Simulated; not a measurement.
`O[SiH](Cl)CCl` + `NC1=C(O)C1` → `N[SiH](O)Cl` + `OC1=C(CCl)C1`  (formal exchange of groups at the Si–C bond)

Isolated molecules relaxed with PBE0-D4/def2-TZVP; ΔE leaves out vibrations. CCSD(T)/CBS is the MP2 limit (def2-TZVPP, def2-QZVPP) plus CCSD(T) − MP2 in def2-TZVPP, frozen cores. DFT in def2-TZVPP. One conformer a species, not always the lowest.

```tsv
species	B2PLYP energy (Eh)
`O[SiH](Cl)CCl`	-1325.36675
`NC1=C(O)C1`	-247.10360
`N[SiH](O)Cl`	-881.96387
`OC1=C(CCl)C1`	-690.54709
```

Problem. Work out ΔE.

Solution. ΔE = (-881.96387) + (-690.54709) − (-1325.36675) − (-247.10360) = -0.04061 Eh = -1.11 eV. CCSD(T)/CBS gives -1.10 eV.

Largest T1 diagnostic among the species: 0.011.

From PBE to PBE0 (25 % exact exchange), in def2-TZVPP and without D4, ΔE moves by −0.04 eV. In def2-TZVPP, CCSD(T) changes the Hartree–Fock value by +0.09 eV (the triples alone add +0.01 eV) and MP2 changes it by +0.05 eV.

Wall times of runs on species here: CCSD(T)/def2-TZVPP single point (4 runs), 99 s to 4.3 min each. They ran on 2 to 4 threads of various AMD EPYC and Arm Neoverse processors (where recorded). Some shared hosts; development build.
